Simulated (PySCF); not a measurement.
## Löwdin shares of the frontier orbitals

Compound: C3H9NSi.
Structure used (GFN2-xTB), in Å, numbered top down from 1:
```xyz
14
C3H9NSi angstrom
C      2.058   -0.682   -1.281
N      0.878   -0.429   -0.970
Si     0.083    0.114    0.465
C     -1.216   -1.223    0.823
C     -0.739    1.746   -0.048
H      2.284   -1.014   -2.293
H      2.916   -0.599   -0.607
H      0.926    0.328    1.657
H     -1.858   -0.923    1.645
H     -0.754   -2.168    1.091
H     -1.846   -1.397   -0.044
H     -0.003    2.511   -0.274
H     -1.375    2.123    0.746
H     -1.355    1.611   -0.932
```

Theory: TDDFT wB97X-D/def2-SVPD, vertical, gas phase, core orbitals frozen in the response (PySCF 2.14.0, density-fitted response routines).

Kohn–Sham orbitals with the atoms that hold most of them (Löwdin shares over 4%, at most four atoms; ? is withheld):

```
orbital  ε (eV)                            atoms
 HOMO-3  -11.94     N2 36%, C1 24%, C5 9%, C4 9%
 HOMO-2  -10.78  Si3 27%, H8 18%, C4 17%, C5 16%
 HOMO-1  -10.25                                ?
   HOMO   -8.73                                ?
   LUMO       ?     C1 42%, N2 34%, H7 7%, H6 7%
 LUMO+1    2.42    Si3 25%, C1 21%, C5 9%, C4 8%
 LUMO+2    2.68  C1 18%, Si3 14%, H8 10%, H7 10%
```

Q: Which atoms hold the HOMO, and with what shares?

A: N2 (bonded to C and Si) 57%; C1 (bonded to N and 2 H) 16%; Si3 (bonded to 2 C, N and H) 9%; H7 (bonded to C) 6%.

Q: Which atoms hold the HOMO-1, and with what shares?

A: C5 (bonded to Si and 3 H) 23%; C4 (bonded to Si and 3 H) 22%; Si3 (bonded to 2 C, N and H) 18%; N2 (bonded to C and Si) 11%. By element: carbon 45% or more, silicon 18%, nitrogen 11%.

Q: What is the LUMO energy, and the HOMO–LUMO gap?

A: ε(LUMO) = 1.17 eV; the gap is 9.89 eV (0.3635 hartree).

Q: How does S1 compare with the orbital gap of 9.89 eV?

A: S1 is at 4.06 eV (f = 0.0004), 5.84 eV below the gap, made of HOMO→LUMO (98%). 

Q: Give energy, strength and leading configuration of S1, S3 and S5, and follow the Löwdin shares of the leading atoms from the occupied to the empty orbital.

A: 
- S1 (4.06 eV, f 0.0004), HOMO→LUMO (98%): N2 57% → 34%, C1 16% → 42%
- S3 (7.43 eV, f 0.218), HOMO-1→LUMO (94%): C5 23% → at most 7%, C4 22% → at most 7%, C1 at most 12% → 42%, N2 11% → 34%
- S5 (7.65 eV, f 0.010), HOMO-2→LUMO (85%): Si3 27% → at most 7%, H8 18% → at most 7%, C1 at most 17% → 42%, N2 at most 17% → 34%

Löwdin shares depend on the basis, the more so with diffuse functions.

One conformer stands for the species.

Time and hardware: the TDDFT wB97X-D/def2-SVPD run behind this (14 atoms in its input) took 31 s on one thread of Arm Neoverse V1, with a peak memory of 0.73 GiB. The host was shared with other jobs.
